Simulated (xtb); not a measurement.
Input for xtb:
```
$ xtb mol.xyz --gfn 0 --chrg -1 --uhf 1 --alpb hexane --json

# file mol.xyz
4

O      1.30256338    -0.09150231    -0.17980136
S     -0.13768958     0.00967240     0.01900620
F     -0.34190385     1.86544885    -0.03962579
F     -0.57114878    -1.80130884     0.16566043
```

### Question
Give the partial charges in atom order at the level GFN0-xTB with ALPB(hexane) in xtb.

### Answer
O1 -0.74, S2 0.38, F3 -0.32, F4 -0.32

### Question
What total energy does GFN0-xTB with ALPB(hexane) give?

### Answer
-15.7117 Eh. Although ALPB(hexane) was requested, xtb reports a solvation energy of zero for this anion, so this value shouldn't be used to judge the solvent's effect.
